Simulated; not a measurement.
Program: an electronic-structure code.

input.yaml

```yaml
crystal:
  periodic: [false, false, false]
  atoms:
    - { symbol: B, position_ang: [-0.784751, 1.916363, 0.463497] }
    - { symbol: C, position_ang: [-0.810536, 0.388084, 0.761799] }
    - { symbol: C, position_ang: [0.457459, -0.442717, 0.580217] }
    - { symbol: O, position_ang: [0.439916, -1.684268, 1.269575] }
    - { symbol: Sn, position_ang: [0.930443, -0.785155, -1.571035] }
    - { symbol: H, position_ang: [-1.82714, 2.539564, 0.379674] }
    - { symbol: H, position_ang: [0.26967, 2.526675, 0.404557] }
    - { symbol: H, position_ang: [-1.716822, -0.116359, 0.354956] }
    - { symbol: H, position_ang: [-1.031667, 0.457837, 1.869386] }
    - { symbol: H, position_ang: [1.326023, 0.114613, 0.987345] }
    - { symbol: H, position_ang: [-0.350649, -2.172719, 0.970539] }
    - { symbol: H, position_ang: [2.548864, -1.363463, -1.764763] }
    - { symbol: H, position_ang: [0.693851, 0.620753, -2.565542] }
    - { symbol: H, position_ang: [-0.157661, -2.028508, -2.111406] }
basis:
  gaussian: { orbitals: def2-SVP }
hamiltonian:
  xc: pbe
neb:
  order_check: false
  images: 7
  f_tol: 0.05
  max_iterations: 8
  initial_path: idpp
  max_displacement: 0.5
  optimiser: lbfgs
  final_atoms:
    - { symbol: B, position_ang: [-0.92229416, 0.76944626, 1.59601951] }
    - { symbol: C, position_ang: [-0.60179888, 1.18249606, 0.04663063] }
    - { symbol: C, position_ang: [0.54317867, 0.18105418, 0.06686719] }
    - { symbol: O, position_ang: [0.15047773, -0.60304744, 1.29153851] }
    - { symbol: Sn, position_ang: [0.91687568, -1.15653436, -1.65337949] }
    - { symbol: H, position_ang: [-2.00966034, 0.28670437, 1.8898437] }
    - { symbol: H, position_ang: [-0.35099431, 1.40196468, 2.47114639] }
    - { symbol: H, position_ang: [-0.27325654, 2.22218191, -0.14684075] }
    - { symbol: H, position_ang: [-1.40601087, 0.92509482, -0.67420696] }
    - { symbol: H, position_ang: [1.50174924, 0.64900842, 0.36480196] }
    - { symbol: H, position_ang: [-0.45079314, -1.32577194, 1.01839464] }
    - { symbol: H, position_ang: [2.48427535, -1.88319565, -1.60485202] }
    - { symbol: H, position_ang: [0.69676681, -0.28271702, -3.12372981] }
    - { symbol: H, position_ang: [-0.29151525, -2.39598428, -1.5134345] }
  spring: -5.0
```

Command:

```bash
$ dft run input.yaml --threads 2 --pin off --max-ram 3072MiB --backend cpu --events-out ev --progress --plain --runs-dir out
```

Problem. Does this input run?

Solution. The input was rejected before any iteration.

```
Error: invalid value for `neb.spring`: must be finite and > 0; got -5 eV/Å²
```

The PBE/def2-SVP path search behind this (14 atoms in its input) lasted 0.03 s of wall time on 2 threads of Arm Neoverse N1. The host was shared, so the time is rough. The program was a development build.
